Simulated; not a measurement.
As V, configuration [Ar] 3d10 4s1. Method: Dirac Kohn-Sham, PBE, spin-unpolarised, spherical densities, finite nucleus; Fermi nuclear charge, rms radius 4.0968 fm; computed with a radial shooting solver on a logarithmic mesh with Libxc functionals.

Normalised radial functions P(r) = r R(r) (large component), r in bohr:

```
   r/bohr * 3p1/2 (the largest magnitude, 1.39, reaches the edge; | marks zero)
 0.001731                             *
 0.001967                             *
 0.002254                             *
 0.002562                             *
 0.002911                             *
 0.003309                             *
 0.003761                             *
 0.004309                             *
 0.004897                             *
 0.005566                             *
 0.006326                             *
  0.00719                             *
 0.008237                             |*
 0.009362                             |*
  0.01064                             |*
  0.01209                             |*
  0.01385                             |*
  0.01575                             | *
   0.0179                             | *
  0.02034                             |  *
  0.02312                             |  *
  0.02649                             |   *
   0.0301                             |    *
  0.03421                             |     *
  0.03889                             |      *
   0.0442                             |       *
  0.05063                             |        *
  0.05755                             |         *
  0.06541                             |           *
  0.07434                             |            *
  0.08449                             |             *
   0.0968                             |             *
     0.11                             |             *
    0.125                             |             *
   0.1421                             |           *
   0.1615                             |         *
   0.1851                             |     *
   0.2103                             | *
    0.239                          *  |
   0.2717                    *        |
   0.3088              *              |
   0.3538         *                   |
   0.4021     *                       |
    0.457   *                         |
   0.5194  *                          |
   0.5903   *                         |
   0.6763     *                       |
   0.7686         *                   |
   0.8736             *               |
   0.9929                 *           |
    1.138                     *       |
    1.293                        *    |
    1.469                          *  |
     1.67                           * |
    1.898                            *|
    2.175                             *
    2.472                             *
    2.809                             *
    3.193                             *
    3.629                             *
    4.157                             *
    4.725                             *
     5.37                             *
```

3p1/2: eigenvalue -187.27 eV, 1 radial node at r = 0.220 bohr, <r> = 0.609 bohr, 90 % of the charge inside 0.933 bohr.

Run time: the run behind this took 0.12 s of wall time on one thread (processor not recorded).
